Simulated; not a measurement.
Results of a calculation; reference values are marked as such.
Cm LXXII, 25 electrons, occupied as [Ar] 3d7. Code: a radial shooting solver on a logarithmic mesh with Libxc functionals. Model: non-relativistic Kohn-Sham, TPSS, spin-polarised, spherical densities, point nucleus; open shells are filled with parallel spins first (spin-orbit coupling, left out, can overturn this in heavy ions); meta-GGA in the generalised Kohn-Sham scheme; relativity is left out, which matters for an element this heavy.

Radial electron density D(r) = 4 pi r^2 rho(r):

r (bohr)   D(r) (e/bohr)   spin D(r)
0.0005213          1.967  -0.0000554
0.000647           2.958  -0.0000833
0.0008095          4.487   -0.000126
0.001005           6.657   -0.000187
0.001247           9.789   -0.000275
0.001547           14.23   -0.000400
0.001936           20.68   -0.000579
0.002403           29.12   -0.000813
0.002982           40.15    -0.00111
0.003701           53.91    -0.00147
0.00463            70.69    -0.00187
0.005747           88.14    -0.00215
0.007132           104.7    -0.00200
0.008923           117.8   -0.000392
0.01107            123.8     0.00537
0.01374            122.3      0.0233
0.01706            116.6      0.0757
0.02134            114.0       0.230
0.02649            122.6       0.622
0.03287            143.0        1.56
0.0408             163.3        3.56
0.05104            165.5        7.47
0.06335            144.7        13.3
0.07862            121.2        20.3
0.09758            118.1        25.3
0.1221             126.0        24.7
0.1515             109.4        17.9
0.188              64.54        8.99
0.2352             22.04        2.73
0.292              4.227       0.491
0.3624            0.3895      0.0442
0.4497           0.01461     0.00168

D(r) has 3 maxima, at r = 0.0118, 0.0467, 0.122 bohr, and minima at 0.0205, 0.0894 bohr, inside which lie 1.94, 11.62 electrons.

The calculation behind this needed 0.08 s on one thread (processor not recorded).
